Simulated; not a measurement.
Calculated with an electronic-structure code (gas phase, PBE0-D4/def2-TZVP geometries, no zero-point term in ΔE). CCSD(T)/CBS is the MP2 limit (def2-TZVPP, def2-QZVPP) plus CCSD(T) − MP2 in def2-TZVPP, frozen cores. This one scheme is used for every species. DFT in def2-TZVPP. One conformer a species, not always the lowest.

Reaction (ligand exchange at the Si–C bond): `C=C[Si@H](Cl)C#C[Si@H](C)Cl` + NH₃ → `C=C[SiH](N)Cl` + `C#C[SiH](C)Cl`

`C=C[Si@H](Cl)C#C[Si@H](C)Cl`:

Cartesian coordinates in Å:
```
C 0.928 -1.896 3.568
C 0.719 -0.788 2.862
Si 1.642 -0.459 1.300
Cl 2.786 1.239 1.482
C 0.491 -0.187 -0.086
C -0.299 -0.018 -0.993
Si -1.456 0.275 -2.373
C -1.226 1.979 -3.060
Cl -3.371 0.064 -1.652
H 0.387 -2.108 4.485
H 1.653 -2.643 3.257
H -0.017 -0.066 3.210
H 2.541 -1.593 0.992
H -1.251 -0.780 -3.391
H -1.394 2.729 -2.284
H -0.207 2.094 -3.439
H -1.926 2.159 -3.878
```

NH₃:

Cartesian coordinates in Å:
```
N 0.150 -0.215 0.103
H 0.249 0.619 0.669
H 0.438 0.029 -0.837
H -0.838 -0.433 0.064
```

`C=C[SiH](N)Cl`:

Cartesian coordinates in Å:
```
C 0.236 0.914 1.804
C 0.019 0.957 0.493
Si -0.587 -0.461 -0.530
N 0.492 -0.706 -1.825
Cl -0.807 -2.095 0.733
H 0.065 0.009 2.378
H 0.592 1.779 2.356
H 0.206 1.892 -0.034
H -1.927 -0.242 -1.119
H 1.484 -0.759 -1.653
H 0.226 -1.288 -2.603
```

`C#C[SiH](C)Cl`:

Cartesian coordinates in Å:
```
C 1.382 -0.596 -2.143
C 0.761 -0.620 -1.109
Si -0.159 -0.624 0.462
C -0.608 1.102 0.963
Cl -1.872 -1.735 0.204
H 1.929 -0.581 -3.058
H 0.657 -1.312 1.488
H -1.170 1.094 1.899
H -1.219 1.576 0.193
H 0.298 1.697 1.103
```

Is it downhill or uphill in electronic energy at CCSD(T)/CBS, and by how much? (An estimate is asked.)

Computed: Downhill: ΔE = -25.6 kJ/mol.

What do these levels give: revPBE-D4, BLYP-D4, B97M-V, PBE0, r2SCANh, CCSD/CBS(def2)? (Best estimate.)

Computed: revPBE-D4 -19.1, BLYP-D4 -22.3, B97M-V -23.5, PBE0 -25.4, r2SCANh -27.4, CCSD/CBS(def2) -28.2 kJ/mol.

Largest T1 diagnostic among the species: 0.011.

Leaving LDA and LC-ωPBE aside and taking each functional with its dispersion term where it has one, the values, not all of them listed here, spread over 11.8 kJ/mol, from CAM-B3LYP-D4 to revPBE-D4. LDA lies −10.3 kJ/mol from PBE without D4. From BLYP to BHLYP (50 % exact exchange), in def2-TZVPP and without D4, ΔE moves by −8.0 kJ/mol.

Wall times of runs on species here (4 to 17 atoms): LC-wPBE/def2-TZVPP single point (2 runs), 0.75 to 2.6 s each on 2 threads, plus one NVIDIA H100 GPU for one of the runs; PBE-D4/def2-TZVPP single point (4 runs), 1.1 to 3.5 s each on 2 to 4 threads, plus one NVIDIA H100 GPU for one of the runs; CCSD(T)/def2-QZVPP single point, 10 s on 2 threads; PBE0-D4/def2-TZVP vibrational analysis (3 runs), 7.5 s to 2.9 min each on 2 to 4 threads. The processor was AMD EPYC 7R13 (where recorded). Some hosts and some GPUs were shared, so the times are rough. The program was a development build.
